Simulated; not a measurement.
C3H2, SMILES `[C]=C=C` (charge 0, multiplicity 3).

Cartesian coordinates (Å):
SMILES: [C]=C=C
```xyz
5

C      2.0189     0.1043     0.7051
C      0.7631    -0.1297     0.5681
C     -0.5621    -0.0174     0.3748
H     -1.0277     0.9409     0.1820
H     -1.1921    -0.8981     0.4098
```
Charge 0, spin multiplicity 3.

Question: Give the CASSCF energy and the corrected energy for the program with frozen-core SC-NEVPT2@CASSCF(2e,2o)/cc-pVTZ // B3LYP-D3(BJ)/def2-TZVP.

Answer: 
CASSCF energy: -114.5942 Ha (equal to the ROHF energy, since a triplet in this active space is a single configuration with both orbitals singly occupied)
corrected energy: -115.0033 Ha
